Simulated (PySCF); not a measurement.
C₂H₁₁FSi₃, SMILES F[SiH2][SiH2]CC[SiH3]. Heavy atoms are numbered as in [F:1][SiH2:2][SiH2:3][CH2:4][CH2:5][SiH3:6]. Hydrogens are named by the atom that carries them.

Coordinates come from a PBE0-D3(BJ)/def2-SVP optimisation. The structure was generated by enumeration, and PubChem lists no compound with its InChIKey, so it may never have been made. The values are those of a single conformer.

Level of theory: PBE/def2-TZVP (PySCF).

ESP charges are fitted to the potential on shells at 1.4 to 2.0 van der Waals radii. Atomic charges (e), one atom of each kind:

```json
[
 {"atom": "F1", "Mulliken": "-0.30", "IAO": "-0.53", "Löwdin": "-0.02", "ESP fit": "-0.22", "meta-Löwdin": "-0.49"},
 {"atom": "Si2 (SiH2)", "Mulliken": "0.36", "IAO": "0.77", "Löwdin": "0.08", "ESP fit": "0.27", "meta-Löwdin": "0.66"},
 {"atom": "Si3 (SiH2)", "Mulliken": "0.06", "IAO": "0.39", "Löwdin": "?", "ESP fit": "0.13", "meta-Löwdin": "0.30"},
 {"atom": "C4 (CH2)", "Mulliken": "-0.29", "IAO": "-0.52", "Löwdin": "?", "ESP fit": "-0.13", "meta-Löwdin": "-0.41"},
 {"atom": "C5 (CH2)", "Mulliken": "-0.29", "IAO": "-0.53", "Löwdin": "-0.43", "ESP fit": "-0.22", "meta-Löwdin": "-0.42"},
 {"atom": "Si6 (SiH3)", "Mulliken": "0.12", "IAO": "0.55", "Löwdin": "0.23", "ESP fit": "0.22", "meta-Löwdin": "0.42"},
 {"atom": "H on Si2", "Mulliken": "-0.03", "IAO": "-0.12", "Löwdin": "?", "ESP fit": "-0.05", "meta-Löwdin": "-0.09"},
 {"atom": "H on Si3", "Mulliken": "-0.01", "IAO": "-0.09", "Löwdin": "-0.01", "ESP fit": "-0.04", "meta-Löwdin": "-0.07"},
 {"atom": "H on C4", "Mulliken": "0.14", "IAO": "0.16", "Löwdin": "?", "ESP fit": "0.09", "meta-Löwdin": "0.13"},
 {"atom": "H on C5", "Mulliken": "0.12", "IAO": "0.15", "Löwdin": "?", "ESP fit": "0.10", "meta-Löwdin": "0.12"},
 {"atom": "H on Si6", "Mulliken": "-0.03", "IAO": "-0.11", "Löwdin": "-0.03", "ESP fit": "-0.06", "meta-Löwdin": "-0.08"}
]
```

Question: Some entries are withheld; supply them. (The exact figures need the calculation; the answer reports its results.)

Answer: 
- Si3 (SiH2), Löwdin: 0.15
- C4 (CH2), Löwdin: -0.42
- H on Si2, Löwdin: -0.04
- H on C4, Löwdin: 0.15
- H on C5, Löwdin: 0.15

Computed Mayer and Wiberg (Löwdin basis) orders of the bonds:
```
bond     Mayer  Wiberg
-------  -----  ------
F1–Si2    1.09    1.71
Si2–Si3   0.95    1.11
Si3–C4    1.01    1.16
C4–C5     0.99    1.29
C5–Si6    1.01    1.19
```
